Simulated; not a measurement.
Neutral terbium, 65 electrons, occupied as [Xe] 4f8 5d1 6s2 (not the ground configuration).

Method: scalar-relativistic Kohn-Sham, PBE, spin-unpolarised, spherical densities, finite nucleus; Fermi nuclear charge, rms radius 5.06 fm; computed with a radial shooting solver on a logarithmic mesh with Libxc functionals.

Energy parts (hartree):
total: -11707.8674
kinetic: 12599.2702
electron-nucleus: -28596.0075
Hartree: 4544.3595
exchange-correlation: -255.4897

Orbitals (lengths in bohr, moments of r in powers of bohr):
orbital  occ.  eigenvalue (hartree)      <r^4>
1s          2             -1905.755  1.063e-06
2s          2             -316.1399  0.0001682
2p          6             -280.9681  0.0001262
3s          2             -70.34556   0.006465
3p          6             -59.49627   0.006789
3d         10             -45.35288   0.005394
4s          2             -14.14569     0.1584
4p          6             -10.56835     0.2079
4d         10              -5.65518     0.3266
4f          8              -0.32971      2.599
5s          2              -1.88391      5.489
5p          6              -1.02497      11.25
5d          1              -0.08909      232.3
6s          2              -0.15412      496.2

The highest occupied level is 5d at -2.424 eV. The electron density at the nucleus is 7.203e+05 e/bohr^3 (large components only).

Time and hardware: the calculation behind this took 0.21 s on one thread (processor not recorded).
